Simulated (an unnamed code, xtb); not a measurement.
Breaking the Be1–H2 bond in BeH2Se (SMILES [BeH][SeH]) (multiplicity 1 held, fragments rigid). Energies count from the point at 1.326 Å.
Geometry at that point (charge 0, multiplicity 1):
```xyz
4

Be    -0.690    -0.761    -1.418
H     -1.209    -1.341    -2.491
Se     0.092     0.160     0.224
H      0.846    -1.065     0.547
```

R- and RO- levels are restricted; in cc, def2 and unpolarised 6-31G sets they are followed outwards from rest. U- levels take the lowest unrestricted solution at each point, which mixes spins at long bonds. Active spaces are followed from a long bond inwards. Curves can end on different states.

Cores are frozen in the correlated methods. Filled d and f shells under p-block atoms count as core.

Programs: the unnamed code with Gaussian orbitals; xtb for the GFN methods. Values without a source in brackets are computed. The GFN methods have no spin term and hold the electronic entropy of 300 K.

```
level                                    energy at R = 4.242 Å (kJ/mol)
---------------------------------------  ------------------------------
GFN2-xTB                                                          487.4
R-SCS-MP2/aug-cc-pVDZ                                               ___
U-SCS-MP2/aug-cc-pVDZ                                             381.9
R-CCSD/aug-cc-pVDZ                                                401.9
U-CCSD/aug-cc-pVDZ                                                385.1
R-CCSD(T)/aug-cc-pVDZ                                             361.9
SC-NEVPT2 on CASSCF(2,2)/aug-cc-pVDZ                              365.1
FIC-MRCISD on CASSCF(2,2)/aug-cc-pVDZ                             378.7
FIC-MRCISD+Q on CASSCF(2,2)/aug-cc-pVDZ                           383.6
```

At this long bond restricted coupled cluster breaks down: R-CCSD ends too high and the triples of R-CCSD(T) overshoot and pull it too low (compare U-CCSD and FIC-MRCISD+Q), which is a failure of the method and not the bond's true energy.

Question: Some entries are withheld; supply them.

Answer: 
- R-SCS-MP2/aug-cc-pVDZ, energy at R = 4.242 Å (kJ/mol): 501.9

Doubts at one or more of the structures used: a restricted determinant that unrestricted orbitals would lower (R-SCS-MP2/aug-cc-pVDZ, R-CCSD/aug-cc-pVDZ, R-CCSD(T)/aug-cc-pVDZ); a spin-contaminated determinant (U-SCS-MP2/aug-cc-pVDZ, U-CCSD/aug-cc-pVDZ); other coupled-cluster roots lie near (R-CCSD/aug-cc-pVDZ, R-CCSD(T)/aug-cc-pVDZ); T1 above 0.05 (R-CCSD/aug-cc-pVDZ, R-CCSD(T)/aug-cc-pVDZ).
